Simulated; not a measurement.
def2 core potentials replace the inner electrons of Sb. The geometry has C3v symmetry (within 0.05 Å) and had no frequency check at the DFT level, so a distortion to lower symmetry isn't ruled out.

Z-matrix (Å, degrees):
```
Sb
H 1 1.7220
Ga 1 2.6538 2 103.88
H 3 1.5795 1 116.32 2 57.66
Sb 3 2.6538 4 116.32 1 -124.95
H 5 1.7220 3 103.88 4 -57.66
Ga 1 2.6538 2 103.88 3 -119.71
H 7 1.5795 1 116.31 2 -57.66
Sb 7 2.6537 8 116.32 1 124.94
H 9 1.7220 7 103.88 8 57.67
Ga 9 2.6537 10 103.88 7 -119.70
H 11 1.5795 9 116.32 10 -57.67
Sb 7 2.7280 8 104.89 1 -117.52
H 13 1.7192 7 112.02 8 -53.39
H 13 1.7192 14 96.16 7 -116.77
Ga 13 2.6745 14 105.15 15 -107.56
H 16 1.5749 13 118.26 14 50.43
Sb 16 2.6745 17 118.28 13 -120.00
H 18 1.7192 16 105.15 17 50.43
H 18 1.7192 19 96.16 16 107.55
Sb 16 2.6745 17 118.26 13 120.00
H 21 1.7192 16 105.15 17 -50.43
H 21 1.7192 22 96.16 16 -107.56
Ga 9 2.7524 10 112.38 7 120.15
H 24 1.5799 9 103.82 10 66.16
H 24 1.5799 25 125.30 9 118.40
Sb 24 2.6884 25 111.29 26 138.88
H 27 1.7214 24 100.74 25 -72.41
Ga 27 2.6884 28 100.74 24 120.01
H 29 1.5799 27 111.29 28 -72.40
H 29 1.5799 30 125.30 1 118.39
Ga 27 2.6884 28 100.74 24 -120.01
H 32 1.5799 27 111.29 28 72.40
H 32 1.5799 33 125.30 5 -118.39
```
Charge 0, spin multiplicity 1.

**Question.** Estimate the vertical ionisation energy (Delta-SCF), LUMO and total energy that the program with PBE-D3(BJ)/def2-SVP returns for this input.

**Answer.** 
| Property | Value |
|---|---|
| vertical ionisation energy (Delta-SCF) | 7.49 eV |
| LUMO | -2.50 eV |
| total energy | -15164.1854 Ha |
